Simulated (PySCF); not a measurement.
The vertical singlet excitations below were computed for one of the candidates. Method: TDDFT PBE0/def2-SVPD, vertical, gas phase, core orbitals frozen in the response in PySCF. Geometries: GFN2-xTB, one conformer each.

| state | ν̃ (cm⁻¹) | f | main configurations (H = HOMO, L = LUMO) |
| --- | --- | --- | --- |
| S1 | 23340 | 0.0004 | H→L (99%) |
| S2 | 35590 | 0.169 | H→L+1 (96%) |
| S3 | 40710 | 0.0001 | H-2→L+1 (97%) |
| S4 | 46860 | 0.188 | H-2→L (90%) |
| S5 | 47590 | 0.0000 | H-1→L (99%) |
| S6 | 50550 | 0.014 | H→L+2 (93%) |
| S7 | 51490 | 0.269 | H-1→L+1 (90%) |
| S8 | 57720 | 0.0034 | H→L+3 (67%), H-3→L (18%) |

Orbital energies (eV): HOMO-3 -10.59, HOMO-2 -8.70, HOMO-1 -8.67, HOMO -6.96, LUMO -1.98, LUMO+1 -1.82, LUMO+2 0.63.

Problem. Which structure fits?
A. `C1[C@@H](C=O)C(=O)OC=1`
B. `C#CP(C)C(C)=O`
C. `C=CC(=O)OC=C=O`
D. `CPc1ccoc1`

Solution. C. Its S1, at 2.89 eV, is the lowest among the candidates; the nearest of the others has S1 at 3.90 eV. S1 is HOMO→LUMO (99%). Löwdin shares by element: HOMO carbon 53% or more, oxygen 37% or more; LUMO carbon 53% or more, oxygen 39% or more. At the same level the other candidates give, for their lowest levels:
- `O=C[C@@H]1C=COC1=O`: 4.32 eV (f 0.001); 5.19 eV (f 0.009); 5.41 eV (f 0.011); 5.70 eV (f 0.054); 6.02 eV (f 0.015); T1 3.68 eV; HOMO -7.71, LUMO -1.51 eV
- `CPc1ccoc1`: 5.64 eV (f 0.016); 5.90 eV (f 0.105); 6.10 eV (f 0.029); 6.41 eV (f 0.170); 6.62 eV (f 0.040); T1 3.93 eV; HOMO -6.45, LUMO 0.00 eV
- `C#CP(C)C(C)=O`: 3.90 eV (f 0.006); 5.02 eV (f 0.006); 5.44 eV (f 0.036); 5.77 eV (f 0.082); 6.28 eV (f 0.049); T1 3.27 eV; HOMO -6.74, LUMO -1.07 eV

The values belong to the conformer `[CH2:1]=[CH:2][C:3](=[O:4])[O:5][CH:6]=[C:7]=[O:8]`: C1–C2–C3–O4 0°, C2–C3–O5–C6 180°, C3–O5–C6–C7 180°.
Triplets come from the Tamm–Dancoff approximation.

Cost: 4 timed runs behind this (TDDFT PBE0/def2-SVPD; inputs of 12 to 14 atoms) needed 45 to 82 s of wall time each, on one thread of AMD EPYC or Arm Neoverse N1 (where recorded). Some hosts were shared, so the times are rough.
